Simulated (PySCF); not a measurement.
These are B3LYP-D3(BJ)/def2-TZVP // r2SCAN-D4/def2-SVP (PySCF 2.14.0) values and carry that method's errors. Gas-phase values, no solvent. One relaxed conformer stands for a flexible species; it need not be the lowest. B3LYP has the VWN-RPA correlation part, as in Gaussian. 

Reference species: [Cd(Cl)(Br)] (neutral, multiplicity 1).

```json
{
  "mean_distance_from_the_central_atom_to_its_bonded_neighbours": "2.340 Å",
  "coordination_number": "2"
}
```

Changed species: [Cd(Cl)(OCH3)] (Y = OCH3; the reference has Y = Br).

What does the change do to the mean distance from the central atom to its bonded neighbours and coordination number?

the mean distance from the central atom to its bonded neighbours decreases by 0.217 Å, to 2.123 Å; the coordination number stays essentially unchanged.
